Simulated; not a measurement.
Reactions of `[CH3][AlH][SnH2][OH]`.

Program: an electronic-structure code. Geometries: PBE0-D4/def2-TZVP. ΔE: electronic, gas phase. CCSD(T)/CBS is the MP2 limit (def2-TZVPP, def2-QZVPP) plus CCSD(T) − MP2 in def2-TZVPP, frozen cores. This one scheme is used for every species. Functionals use def2-TZVPP. Elements past krypton have def2 core potentials. For Br, Se, Sn outer-core shells are correlated without core-valence functions, which leaves a few kJ/mol of doubt a bond. Scalar relativity is left out up to krypton. One conformer a species, not always the lowest. Close contacts that the SMILES don't draw, and that count in the energies: H···Al 1.94 Å in `B[Se][AlH][CH3]`.

```json
{"reaction": "`[CH3][AlH][SnH2][OH]` + `[SiH3]S` → `[CH3][AlH][S][SiH3]` + `[OH][SnH3]`", "CCSD/CBS(def2) (kJ/mol)": "-80", "HF/CBS(def2) (kJ/mol)": "-86", "B2PLYP (kJ/mol)": "-81", "ωB97X-V (kJ/mol)": "-85"}
{"reaction": "`[CH3][AlH][SnH2][OH]` + `O[SiH3]` → `[OH][SnH2][O][SiH3]` + `[CH3][AlH2]`", "CCSD/CBS(def2) (kJ/mol)": "-3", "HF/CBS(def2) (kJ/mol)": "-20", "B2PLYP (kJ/mol)": "-3", "ωB97X-V (kJ/mol)": "-6"}
{"reaction": "`[CH3][AlH][SnH2][OH]` + `CBN` → `CB[NH][AlH][CH3]` + `[OH][SnH3]`", "CCSD/CBS(def2) (kJ/mol)": "-32", "HF/CBS(def2) (kJ/mol)": "-43", "B2PLYP (kJ/mol)": "-35", "ωB97X-V (kJ/mol)": "-36"}
{"reaction": "`[CH3][AlH][SnH2][OH]` + `C[SiH2]N` → `[CH3][AlH][NH][SiH2]C` + `[OH][SnH3]`", "CCSD/CBS(def2) (kJ/mol)": "-61", "HF/CBS(def2) (kJ/mol)": "-71", "B2PLYP (kJ/mol)": "-66", "ωB97X-V (kJ/mol)": "-66"}
{"reaction": "`[CH3][AlH][SnH2][OH]` + `B[SeH]` → `B[Se][AlH][CH3]` + `[OH][SnH3]`", "CCSD/CBS(def2) (kJ/mol)": "-76", "HF/CBS(def2) (kJ/mol)": "-61", "B2PLYP (kJ/mol)": "-73", "ωB97X-V (kJ/mol)": "-77"}
{"reaction": "`[CH3][AlH][SnH2][OH]` + `CB(N)S` → `CSB(C)N` + `[OH][SnH2][AlH2]`", "CCSD/CBS(def2) (kJ/mol)": "64", "HF/CBS(def2) (kJ/mol)": "60", "B2PLYP (kJ/mol)": "64", "ωB97X-V (kJ/mol)": "60"}
{"reaction": "`[CH3][AlH][SnH2][OH]` + `N=C[SeH]` → `[CH3][AlH][C](=N)[SeH]` + `[OH][SnH3]`", "CCSD/CBS(def2) (kJ/mol)": "38", "HF/CBS(def2) (kJ/mol)": "40", "B2PLYP (kJ/mol)": "34", "ωB97X-V (kJ/mol)": "35"}
{"reaction": "`[CH3][AlH][SnH2][OH]` + HBr → `[OH][SnH2][Br]` + `[CH3][AlH2]`", "CCSD/CBS(def2) (kJ/mol)": "-67", "HF/CBS(def2) (kJ/mol)": "-89", "B2PLYP (kJ/mol)": "-67", "ωB97X-V (kJ/mol)": "-69"}
{"reaction": "`[CH3][AlH][SnH2][OH]` + `B1CN[SiH2]1` → `CN1CB[SiH2]1` + `[OH][SnH2][AlH2]`", "CCSD/CBS(def2) (kJ/mol)": "74", "HF/CBS(def2) (kJ/mol)": "64", "B2PLYP (kJ/mol)": "72", "ωB97X-V (kJ/mol)": "68"}
{"reaction": "`[CH3][AlH][SnH2][OH]` + HCl → `[OH][SnH2][Cl]` + `[CH3][AlH2]`", "CCSD/CBS(def2) (kJ/mol)": "-52", "HF/CBS(def2) (kJ/mol)": "-76", "B2PLYP (kJ/mol)": "-55", "ωB97X-V (kJ/mol)": "-57"}
```

**Question.** Give the CCSD(T)/CBS values in the same order. (An estimate is asked.)

**Answer.** Computed: -82, -3, -32, -62, -81, 63, 34, -65, 74, -50 kJ/mol.

Largest T1 diagnostic: 0.014, for `[OH][SnH2][AlH2]`.

Wall times of runs on species here (2 to 15 atoms): PBE0-D4/def2-TZVPP single point (24 runs), 0.2 to 4.4 s each; wB97X-V/def2-TZVPP single point (24 runs), 0.6 to 10 s each; MP2/def2-QZVPP single point (19 runs), 4.3 to 35 s each; PBE0-D4/def2-TZVP vibrational analysis (18 runs), 1.5 s to 2.4 min each; CCSD(T)/def2-TZVPP single point (24 runs), 0.25 s to 3.8 min each; CCSD(T)/def2-QZVPP single point (5 runs), 0.95 s to 6.2 min each. They ran on 2 to 4 threads of various AMD EPYC, Arm Neoverse and Intel Xeon processors (where recorded). Some hosts were shared, so the times are rough. The program was a development build.
